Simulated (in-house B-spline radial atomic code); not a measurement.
Settings and results of a run for Sg7+. Computed with an all-electron radial atomic-structure program (B-spline basis): scalar-relativistic (X2C) HSE06, spin-polarised, spherical fractional occupations, Fermi nucleus of rms radius 5.96664 fm.

Command:
```bash
python run_scf.py task.json out
```
Settings (nuclear radius in fm, mass in u):
```
Z                106
configuration    [Rn] 5f13
hamiltonian      x2c
method           hse06
spin_polarised   True
nucleus          fermi
rms_radius       5.96664
atomic_mass      269.12849
speed_of_light   137.035999084
```

Output (hartree, bohr):
```
 radial grid: 67 intervals, B-splines of order 8, outer radius 24.9351 bohr

 iter        energy (Eh)    residual
    1      -40483.361186    2.53e+00
    2      -40504.431709    9.78e-01
    3      -40519.685247    2.10e-01
    4      -40520.291120    6.22e-02
    5      -40520.349570    2.79e-02
    6      -40520.356209    3.12e-03
    7      -40520.356288    1.66e-03
    8      -40520.356361    1.18e-04
    9      -40520.356362    3.36e-06
   10      -40520.356362    1.74e-07

 total energy                    -40520.35636
 kinetic                           54725.3060
 electron-nucleus                -109069.7598
 Hartree                           14460.9271
 exact exchange                     -154.7579
 exchange-correlation               -482.0718

 orbital      occ     eigenvalue          <r>       <r^2>       <1/r>       r_max
 1s up      1.000     -6068.8572   0.00983888 0.000144961      198.89    0.004932
 1s down    1.000     -6068.8572   0.00983888 0.000144961      198.89    0.004932
 2s up      1.000     -1206.6027    0.0443728   0.0024138     48.9888     0.03786
 2s down    1.000     -1206.6024    0.0443728   0.0024138     48.9889     0.03786
 2p up      3.000      -954.5384    0.0435371  0.00235071     30.2667     0.03318
 2p down    3.000      -954.5380     0.043537   0.0023507     30.2668     0.03318
 3s up      1.000      -321.6363     0.117472   0.0159807     16.6818      0.1095
 3s down    1.000      -321.6266      0.11747   0.0159803     16.6822      0.1095
 3p up      3.000      -253.3787     0.124535   0.0181421     11.8364      0.1151
 3p down    3.000      -253.3676     0.124533   0.0181416     11.8366      0.1151
 3d up      5.000      -201.4954     0.115823   0.0156791     10.3414     0.09559
 3d down    5.000      -201.4851      0.11582   0.0156783     10.3417     0.09559
 4s up      1.000       -91.7354     0.252753   0.0723335     6.91612      0.2431
 4s down    1.000       -91.7296     0.252758   0.0723356     6.91569      0.2431
 4p up      3.000       -69.3875     0.277144   0.0874219     5.28943      0.2652
 4p down    3.000       -69.3827     0.277141    0.087418     5.28931      0.2652
 4d up      5.000       -49.8145       0.2884   0.0956779     4.62447      0.2696
 4d down    5.000       -49.8088     0.288384   0.0956632     4.62451      0.2696
 5s up      1.000       -25.0166     0.507502    0.288177     3.08702      0.4894
 5s down    1.000       -24.9878     0.507301    0.287956     3.08893      0.4893
 5p up      3.000       -17.6543     0.575888    0.372353     2.44075      0.5491
 5p down    3.000       -17.6175     0.575664     0.37208     2.44208      0.5489
 4f up      7.000       -31.6388     0.276277   0.0882342      4.2488      0.2285
 4f down    7.000       -31.6275     0.276286   0.0882355     4.24852      0.2286
 5d up      5.000       -10.7506     0.660674    0.494788     2.03143      0.6111
 5d down    5.000       -10.7048     0.660552    0.494658     2.03207      0.6109
 6s up      1.000        -6.7147      1.06182     1.25443     1.32402      0.9942
 6s down    1.000        -6.6902       1.0633     1.25789     1.32121      0.9949
 6p up      3.000        -4.7295      1.27714     1.81594     1.02945        1.18
 6p down    3.000        -4.7133      1.27957     1.82268     1.02668       1.181
 5f up      7.000        -4.5524     0.830909     0.80614     1.56264      0.6989
 5f down    6.000        -4.4874     0.833458    0.811773     1.55879      0.6993
```

Cost of the run: 4.2 s on 1 thread of Arm Neoverse N1 (shared host).

Caution: exact exchange at fractional occupations of open shells leaves self-interaction of up to several eV.

One-electron X2C: radii and densities carry no picture-change correction, so inner-shell <1/r> comes out high (for 1s by about 2 % at Z = 33, 5 % at 54, 10 % at 75, 30 % at 118) and <r> low.
